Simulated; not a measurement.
Fl23+, 91 electrons, occupied as [Xe] 4f14 5d10 5f(5/2: 6, 7/2: 5) 6s1 6p(1/2: 1, 3/2: 0) (not the ground configuration). Calculated with a radial shooting solver on a logarithmic mesh with Libxc functionals: Dirac Kohn-Sham, relativistic LDA (MacDonald-Vosko exchange, VWN5 correlation), spin-unpolarised, spherical densities, finite nucleus; Fermi nuclear charge, rms radius 6.1 fm (estimated from 0.836 A^(1/3) + 0.57 fm).

Spin-orbit splittings of the eigenvalues, e(l+1/2) - e(l-1/2), with zeta = 2 splitting/(2l+1) and mean radii in bohr:

shell  occ.  splitting (eV)  zeta (eV)  <r> j=l-1/2  <r> j=l+1/2
2p        6           11770       7844      0.03018      0.04385
3p        6            2860       1907      0.09578       0.1201
3d       10           481.7      192.7       0.1022       0.1087
4p        6           823.0      548.6       0.2177       0.2619
4d       10           131.6      52.63       0.2526       0.2642
4f       14           39.25      11.21       0.2427       0.2481
5p        6           246.1      164.1       0.4411       0.5223
5d       10           36.01      14.40       0.5438       0.5658
5f       11           8.832      2.523       0.6123       0.6228
6p        1           77.63      51.75       0.8396       0.9632

Cost: the run behind this needed 0.18 s of wall time on one thread (processor not recorded).
